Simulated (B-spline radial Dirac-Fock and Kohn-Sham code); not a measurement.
# Electron-impact ionisation of Cf

System: neutral californium, 1s2 2s2 2p6 3s2 3p6 3d10 4s2 4p6 4d10 4f14 5s2 5p6 5d10 5f10 6s2 6p6 7s2.

Input file task.json (cfg lists n, l and occupation; rrms is the nuclear radius in fm):

```json
{"items": [{
  "Z": 98,
  "q": 0,
  "cfg": [[1, 0, 2], [2, 0, 2], [2, 1, 6], [3, 0, 2], [3, 1, 6], [3, 2, 10], [4, 0, 2], [4, 1, 6], [4, 2, 10], [4, 3, 14], [5, 0, 2], [5, 1, 6], [5, 2, 10], [5, 3, 10], [6, 0, 2], [6, 1, 6], [7, 0, 2]],
  "A": 251,
  "rrms": 5.8435,
  "do": "impact",
  "T": [10.0, 15.0, 20.0, 30.0, 40.0, 50.0, 70.0, 100.0, 150.0, 200.0, 300.0, 500.0, 1000.0, 2000.0, 3000.0, 5000.0, 10000.0, 15000.0, 20000.0, 30000.0, 50000.0, 100000.0, 200000.0, 300000.0, 1000000.0],
  "ie": 6.2819,
  "edges": {"K": 134939.0, "L1": 26010.0, "L2": 25108.0, "L3": 19907.0, "M1": 6761.0, "M2": 6345.0, "M3": 5116.0, "M4": 4484.0, "M5": 4247.0, "N1": 1813.0, "N2": 1620.0, "N3": 1292.0, "N4": 991.0, "N5": 930.0, "N6": 538.0, "N7": 520.0, "O1": 416.0, "O2": 341.0, "O3": 245.0}
}]}
```

Launch: `python xray2_run.py task.json out`

Model: the relativistic binary-encounter-Bethe (RBEB) model with Dirac-Fock orbital kinetic energies; direct ionisation only. Program: an atomic code on a B-spline grid. For shells bound by less than 100 eV the term U + B of the denominator is divided by n when n is 3 or more, and by 2 for n = 1, 2 in singly charged ions. Excitation-autoionisation and multiple ionisation are left out; it is a semi-empirical estimate, least reliable for totals near the maximum.

Orbital inputs (open shells are filled statistically over j, and the NIST value is set on the highest orbital of the configuration average):

```
subshell     N    B (eV)             source of B    U (eV)
      1s     2  134939.0          tabulated edge  213585.8
      2s     2   26010.0          tabulated edge   54390.6
   2p1/2     2   25108.0          tabulated edge   54303.1
   2p3/2     4   19907.0          tabulated edge   31740.5
      3s     2    6761.0          tabulated edge   17352.0
   3p1/2     2    6345.0          tabulated edge   17155.6
   3p3/2     4    5116.0          tabulated edge   11432.6
   3d3/2     4    4484.0          tabulated edge   11190.8
   3d5/2     6    4247.0          tabulated edge   10206.8
      4s     2    1813.0          tabulated edge    6012.4
   4p1/2     2    1620.0          tabulated edge    5828.3
   4p3/2     4    1292.0          tabulated edge    4115.1
   4d3/2     4     991.0          tabulated edge    3834.3
   4d5/2     6     930.0          tabulated edge    3530.6
   4f5/2     6     538.0          tabulated edge    3130.9
   4f7/2     8     520.0          tabulated edge    3027.3
      5s     2     416.0          tabulated edge    1898.2
   5p1/2     2     341.0          tabulated edge    1756.3
   5p3/2     4     245.0          tabulated edge    1253.2
   5d3/2     4     153.5           Dirac-Fock −ε    1014.2
   5d5/2     6     140.4           Dirac-Fock −ε     926.7
   5f5/2  4.29     11.99           Dirac-Fock −ε     479.6
   5f7/2  5.71     10.25           Dirac-Fock −ε     449.0
      6s     2     67.48           Dirac-Fock −ε     437.3
   6p1/2     2     41.61           Dirac-Fock −ε     353.7
   6p3/2     4     27.27           Dirac-Fock −ε     217.1
      7s     2      6.28  NIST ionisation energy     33.63
```

Inner-shell cross sections in barn (the model is not trusted for the total of d- and f-block atoms):

```tsv
T (eV)	K	L1	L2	L3	M4	M5
5000	–	–	–	–	174	462
10000	–	–	–	–	1410	2530
15000	–	–	–	–	1860	3210
20000	–	–	–	0.395	2000	3400
30000	–	3.62	4.92	44.6	2010	3360
50000	–	18.9	21.0	93.7	1810	2980
100000	–	32.3	34.7	123	1420	2310
200000	0.454	37.0	39.2	125	1100	1770
300000	1.11	38.1	40.2	123	973	1570
1e+06	3.23	43.7	45.7	131	859	1380
```

Values without a named source are computed, but for edge energies of neutral atoms, which are taken from tables.
